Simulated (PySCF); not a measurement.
C₆ coefficients of unlike pairs at UHF

Calculated with PySCF 2.14 from the dipole response of each species, C₆(A,B) = (3/π) ∫ α_A(iu) α_B(iu) du, in atomic units, from isotropic polarisabilities. For ions this is the dispersion term alone; charge-induced terms of lower order in 1/R come first.

```json
{"species": "At³⁺", "configuration": "[Xe] 4f14 5d10 6s2 6p2 (3P)", "basis": "def2-QZVPPD with the def2 core potential (60 electrons) (8s7p5d4f1g)", "relativity": "core potential", "α (bohr³)": "11.55", "C₆ (like pair)": "80.53"}
{"species": "Pt³⁺", "configuration": "[Xe] 4f14 5d7 (4F)", "basis": "aug-cc-pwCVTZ-PP with ECP60MDF (8s8p7d4f3g)", "relativity": "core potential", "α (bohr³)": "6.009", "C₆ (like pair)": "33.68"}
{"species": "S³⁺", "configuration": "[Ne] 3s2 3p1 (2P)", "basis": "x2c-TZVPPall with one added diffuse shell each of s, p, d type (6s6p4d1f)", "relativity": "spin-free X2C", "α (bohr³)": "5.520", "C₆ (like pair)": "14.90"}
{"species": "Ne²⁺", "configuration": "[He] 2s2 2p4 (3P)", "basis": "dyall-av3z (15s9p3d2f)", "relativity": "spin-free X2C", "α (bohr³)": "0.8274", "C₆ (like pair)": "1.030"}
```

Problem. Estimate C₆ for Ne²⁺ with Pt³⁺.

Solution. The integral gives 5.747. The combination rule 2 C_A C_B / (C_A α_B/α_A + C_B α_A/α_B) gives 5.725 and the geometric mean 5.889.

No spin-orbit coupling is included, so At³⁺, close to jj coupling, stand for model states.

The other pairs:

```
      pair     C₆
 S³⁺, Pt³⁺  21.23
Ne²⁺, At³⁺  8.466
 S³⁺, At³⁺  34.25
Pt³⁺, At³⁺  51.21
 Ne²⁺, S³⁺  3.393
```
